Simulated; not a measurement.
Molecule: hydrogen fluoride with 1 H2O, H₃OF (charge 0, singlet). SMILES: F.O
Geometry from a B3LYP-D3(BJ)/def2-TZVP optimisation:
```xyz
5

F      0.4907     0.3324    -1.2712
H      0.0969     0.1289    -0.4371
O     -0.5016    -0.2696     1.0929
H     -0.3958    -1.1993     1.3235
H     -0.1045     0.2356     1.8112
```
Charge 0, spin multiplicity 1.

HF/6-31G* beside other levels, property by property. Terms: dispersion terms only where a functional's name holds one; atomisation electronic, to ground-state atoms; no spin-orbit coupling; each state is the SCF solution reached for its charge and spin; 6-31G* and kin with 6d, 5d where marked; non-relativistic; frozen cores in correlated levels; open shells spin-unrestricted; 6-311+G** with 5d. Basis-set limits of correlation are two-point, X^-3; Hartree-Fock from the larger set. [CCSD(T)-MP2]/basis is that difference in the basis named. Ab initio and DFT rows: single points at B3LYP-D3(BJ) geometries, with unscaled harmonic terms from B3LYP/6-31G* at its own minima, enthalpies of formation by atomisation with measured atoms. Levels can end on unlike triplets.

Coupled cluster is a level with limits of its own, used here on species with T1 under 0.025 (0.045 for open shells) and stable references: (a) RI-MP2/CBS(aug-cc-pVTZ,aug-cc-pVQZ)+[CCSD(T)-MP2]/aug-cc-pVTZ; (b) CCSD(T)/CBS(def2-TZVPPD,def2-QZVPPD).

```csv
property,HF/6-31G*,B3LYP/6-311+G**,PBE0/def2-TZVPD,wB97M-V/def2-TZVPD,to compare with
"vertical triplet-singlet gap, E(triplet) - E(singlet) (eV)",7.71,8.00,7.73,7.95,8.04 coupled cluster (a)
enthalpy of formation at 298 K (kcal/mol),11.7,-124.1,-118.5,-126.0,-131.3 coupled cluster (b)
vertical ionisation energy to the doublet (eV),12.17,13.27,13.22,13.53,13.94 coupled cluster (a)
atomisation energy (kcal/mol),240.6,376.4,370.9,378.3,383.6 coupled cluster (b)
```

As the rows show:
- vertical triplet-singlet gap, E(triplet) - E(singlet): HF/6-31G* lies 0.33 eV below coupled cluster.
- enthalpy of formation at 298 K: HF/6-31G* lies 143.0 kcal/mol above coupled cluster.
- vertical ionisation energy to the doublet: HF/6-31G* lies 1.77 eV below coupled cluster.
- atomisation energy: HF/6-31G* lies 143.0 kcal/mol below coupled cluster.

The properties are those with a value to compare with, at most eight drawn at random. No case is left out for the size of its miss. Left out are saddle points of the reference geometry, anions that the best level run finds unbound, excited spin states, species near biochemistry, 298 K rows of species without real B3LYP wavenumbers, cases with under five habitual levels, runs that failed or that the program found above a lower state of the same kind, table entries that another table contradicts, and a share of species set aside by lot.
